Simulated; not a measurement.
Reactions of `CS[Si]O[SiH3]`.

Gas-phase electronic energies from the program, PBE0-D4/def2-TZVP geometries. CBS: MP2 limit from def2 TZ/QZ plus the TZ coupled-cluster correction, frozen cores. This one scheme is used for every species, atoms too. Functionals use def2-TZVPP. Open shells (•) are unrestricted, without spin–orbit coupling. Spin–orbit coupling would lower the free atoms: a little for C, O, S, Si. Bonds to Br are less sure, by a few kJ/mol each and by 10 to 20 or more in all where they break to atoms, as the def2 sets lack core-valence functions. Scalar relativity is left out up to krypton. One conformer a species, not always the lowest.

```json
{"reaction": "`CS[Si]O[SiH3]` → `O[SiH]1CS[SiH2]1`", "ωB97X-V (kcal/mol)": "7.2", "HF/CBS(def2) (kcal/mol)": "16.9"}
{"reaction": "`CS[Si]O[SiH3]` + HBr → `[SiH3]O[Si]Br` + CH₃SH", "ωB97X-V (kcal/mol)": "-10.8", "HF/CBS(def2) (kcal/mol)": "-14.0"}
{"reaction": "`CS[Si]O[SiH3]` + H₂ → `CS[SiH]` + silanol", "ωB97X-V (kcal/mol)": "26.6", "HF/CBS(def2) (kcal/mol)": "24.3"}
{"reaction": "`CS[Si]O[SiH3]` + NH₃ → `CS[Si]N` + silanol", "ωB97X-V (kcal/mol)": "8.4", "HF/CBS(def2) (kcal/mol)": "9.5"}
{"reaction": "`CS[Si]O[SiH3]` + `NB(F)F` → `FB(F)N[SiH3]` + `CS[Si]O`", "ωB97X-V (kcal/mol)": "11.3", "HF/CBS(def2) (kcal/mol)": "13.6"}
{"reaction": "`CS[Si]O[SiH3]` + H₂ → `[SiH]O[SiH3]` + CH₃SH", "ωB97X-V (kcal/mol)": "22.8", "HF/CBS(def2) (kcal/mol)": "15.2"}
{"reaction": "`CS[Si]O[SiH3]` → `[SiH3]OC1[SiH2]S1`", "ωB97X-V (kcal/mol)": "41.0", "HF/CBS(def2) (kcal/mol)": "48.2"}
{"reaction": "`CS[Si]O[SiH3]` → C• + 6 H• + O• + S• + 2 Si•", "ωB97X-V (kcal/mol)": "931.4", "HF/CBS(def2) (kcal/mol)": "680.1"}
{"reaction": "`CS[Si]O[SiH3]` + CH₄ → `C[Si]SC` + silanol", "ωB97X-V (kcal/mol)": "34.1", "HF/CBS(def2) (kcal/mol)": "36.8"}
{"reaction": "`CS[Si]O[SiH3]` + `O[SiH]([SiH3])S` → `O[SiH](S)[SiH2][SiH3]` + `CS[Si]O`", "ωB97X-V (kcal/mol)": "19.2", "HF/CBS(def2) (kcal/mol)": "27.2"}
```

(1) Give the CCSD(T)/CBS values in the same order. (Estimate.)

Largest T1 diagnostic: 0.016, for `CS[SiH]`.

Answers

(1) The program gave: 9.2, -10.4, 26.8, 9.0, 11.5, 24.4, 43.9, 928.7, 33.7, 19.8 kcal/mol.

Wall-clock times of runs on species here (2 to 13 atoms): PBE0-D4/def2-TZVPP single point (19 runs), 0.05 to 6 s each on 2 to 4 threads; wB97X-V/def2-TZVPP single point (19 runs), 0.15 to 12 s each on 2 to 4 threads; PBE0-D4/def2-TZVP relaxation (19 runs), 0.15 s to 1.7 min each on 2 to 4 threads, plus one NVIDIA H100 GPU for one of the runs; PBE0-D4/def2-TZVP vibrational analysis (15 runs), 0.15 s to 2.6 min each on 2 to 4 threads. They ran on various AMD EPYC, Arm Neoverse and Intel Xeon processors (where recorded). Some hosts and some GPUs were shared, and the program was a development build.
